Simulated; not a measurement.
Species: Mo4+. Configuration: [Kr] 4d2.

All-electron calculation, scalar-relativistic Kohn-Sham, SOGGA, spin-polarised, spherical densities, finite nucleus; open shells are filled with parallel spins first (spin-orbit coupling, left out, can overturn this in heavy ions); Fermi nuclear charge, rms radius 4.4091 fm. Program: a radial shooting solver on a logarithmic mesh with Libxc functionals.

Energy parts (hartree):
total: -4042.86421
kinetic: 4168.50846
electron-nucleus: -9678.90521
Hartree: 1587.06964
exchange-correlation: -119.53711

Orbitals (lengths in bohr, moments of r in powers of bohr):
orbital  occ.  eigenvalue (hartree)      <r^4>     <r^2>   <1/r>
1s down     1             -729.7701  7.220e-06  0.001670   43.53
1s up       1             -729.7698  7.220e-06  0.001670   43.53
2s up       1             -104.6288   0.001337   0.02788   9.799
2s down     1             -104.6179   0.001337   0.02788   9.800
2p up       3             -93.74702  0.0009582   0.02194   9.530
2p down     3             -93.73880  0.0009580   0.02194   9.530
3s up       1             -19.28184    0.06890    0.2109   3.365
3s down     1             -19.27548    0.06883    0.2108   3.365
3p up       3             -15.71648    0.07605    0.2159   3.201
3p down     3             -15.70936    0.07592    0.2158   3.201
3d up       5              -9.91328    0.08324    0.2072   2.970
3d down     5              -9.90265    0.08291    0.2070   2.970
4s up       1              -4.11044      2.668     1.340   1.250
4s down     1              -4.05076      2.634     1.331   1.256
4p up       3              -3.13533      4.041     1.625   1.122
4p down     3              -3.07010      4.001     1.614   1.128
4d up       2              -1.72816      11.72     2.658  0.8637
4d down     0              -1.65712      11.94     2.672  0.8650
5s up       0              -1.35503      69.28     7.013  0.5262
5s down     0              -1.30161      70.98     7.093  0.5211
5p up       0              -1.09485      114.6     9.008  0.4629

The highest occupied level is 4d up at -47.026 eV. Summed over all electrons, <r^2> = 21.68 bohr^2, which gives a Langevin (diamagnetic) susceptibility term of -17.2 x 10^-6 cm^3/mol. The electron density at the nucleus is 9.253e+04 e/bohr^3 (large components only). The spin density at the nucleus is -2.043 e/bohr^3 (1s -0.022, 2s -0.503, 3s 0.199, 4s -1.717). Spin moment in Bohr magnetons: 2.

Run time: the run behind this needed 0.24 s on one thread (processor not recorded).
